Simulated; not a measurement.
Geometry (Å), basis def2-TZVPD:
```xyz
2

Re     0.00000     0.00000    -0.12550
C      0.00000     0.00000     1.56878
```

Output of a run of the program:

```
Functional definition: B3LYP
integrals: 0.02 GiB planned
586 factors; their error is unknown
mean field: 0.23 GiB planned
mean field evaluation 1: about -3139.0380 eV, gradient 6.3e1 eV
mean field evaluation 2: about -3031.9414 eV, gradient 1.3e2 eV
mean field evaluation 4: about -3153.3847 eV, gradient 1.9e1 eV
mean field evaluation 8: about -3155.0867 eV, gradient 8.2e-1 eV
mean field evaluation 16: about -3155.1183 eV, gradient 3.2e-4 eV
mean field evaluation 32: about -2938.7737 eV, gradient 5.9e2 eV
mean field evaluation 64: about -3155.0979 eV, gradient 2.8e-1 eV
mean field evaluation 96: about -3152.2659 eV, gradient 8.7e0 eV
mean field -3155.11830741 eV, -115.9484591812 hartree, gradient 1.4e-5 eV, S^2 2.544351; 6 other end points of the search recorded, 0 dependent functions left out
reference -3155.11849201 eV, -115.9484659653 hartree; 11, 9 occupied and 69, 71 virtual orbitals, 586 factors
Total energy: -3155.11849201 eV, -115.9484659653 hartree
```

Write an input that produces this run.

Several could match; the one computed here: 
Input:
```yaml
crystal:
  periodic: [false, false, false]
  atoms:
    - {symbol: Re, position_ang: [-0.00000000, -0.00000000, -0.12550228]}
    - {symbol: C, position_ang: [0.00000000, 0.00000000, 1.56877855]}
basis:
  gaussian:
    orbitals: def2-TZVPD
hamiltonian:
  xc: {name: B3LYP}
total_charge: 1
magnetization: {spin_polarized: true, initial_magnetization: 2}
```

This state (charge 1, triplet) is run at the relaxed geometry of the species with charge 0 and multiplicity 4.

The determinant is spin-contaminated: <S^2> is 2.54 against 2.00 for a pure state.
